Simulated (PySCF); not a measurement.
## Two-component Hartree-Fock for Hs⁹¹⁺ (hassium, charge +91)

Start: [Ne] 3s2 3p5; 3p1/2 filled at m_j = +1/2; 3p3/2 filled at m_j = -3/2, -1/2, +1/2, +3/2. Calculated with PySCF 2.14 in an uncontracted even-tempered set (17 s from 43 bohr⁻², ratio 2.4; 15 p from 55 bohr⁻², ratio 2.4; 4 d from 190 bohr⁻², ratio 2.6; 4 f from 280 bohr⁻², ratio 2.6): generalised Hartree-Fock with the X2C-1e Hamiltonian and a Gaussian nucleus; one run each with spin-orbit coupling (SO) screened by Boettger's factors, then bare. This is a chosen level, not necessarily the ground level.

```tsv
spinor shell	electrons	ε, screened SO (eV)	ε, bare SO (eV)	weight of nominal j (bare SO)	rms radius, bare SO (bohr)
1s1/2	2	-183443.8	-183434.9	1.000	0.0116
2s1/2	2	-43960.3	-43958.0	1.000	0.0471
2p1/2	2	-42980.0	-43181.8	1.000	0.0385
3s1/2	2	-17253.4	-17252.8	1.000	0.117
3p1/2	1	-16886.4	-16938.8	1.000	0.109
3p3/2	4	-14444.4	-14434.6	1.000	0.128
```

Question: Where does 2p3/2 lie, and what is the 2p spin-orbit splitting (bare SO)?

Answer: At -34016.2 eV, 9165.6 eV above 2p1/2.

```
   quantity   screened SO       bare SO
E (hartree)  -30976.83502  -30987.39540
        M_J           1/2           1/2
       ⟨J²⟩         0.750         0.750
       ⟨L²⟩         2.256         2.268
       ⟨S²⟩         1.006         1.018
```

Each row is a mean over spinors that exchange with the open shell spreads, by up to 45.610 eV (2p1/2).

Breit and QED terms are absent; they matter most for the inner s and p1/2 levels.

Densities and radii are taken from the X2C orbitals without a picture-change correction, which distorts them close to the nucleus.
